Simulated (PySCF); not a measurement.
## Finite-field polarisability of O- (oxygen, charge -1)

[He] 2s2 2p5, 2P determinant. Computed with PySCF 2.14 in aug-cc-pwCVDZ (5s4p2d, 27 functions), with the non-relativistic Hamiltonian (point nucleus). Frozen: 1s2. Energy changes in a uniform field (μhartree):

| axis | F (au) | HF | MP2 | CCSD | CCSD(T) |
| --- | --- | --- | --- | --- | --- |
| x | 0.0056 | -101.294 | -114.498 | -113.353 | -115.211 |
| x | 0.0112 | -405.421 | -458.373 | -453.795 | -461.249 |
| y | 0.0042 | -97.942 | -114.365 | -115.470 | -119.341 |
| y | 0.0084 | -392.272 | -457.610 | -462.323 | -477.766 |

By symmetry the remaining axis equals y.

Problem. Derive α along x at CCSD(T) from the two fields.

Solution. With ΔE = −αF²/2 − γF⁴/24, α = −(16 ΔE(F) − ΔE(2F))/(6F²) = 7.346 bohr³.

Problem. And the mean polarisability at each level?

Solution. The components xx, yy, zz at CCSD(T) are 7.346, 13.53, 13.53, the third axis being equal by symmetry to one of the two computed. Means: HF 9.553, MP2 11.08, CCSD 11.13, CCSD(T) 11.47 bohr³.

The polarisability of an anion needs two sets of diffuse s and p functions; this basis lacks them, so these values show the method and not the converged property.

A double-zeta set is small for polarisabilities.
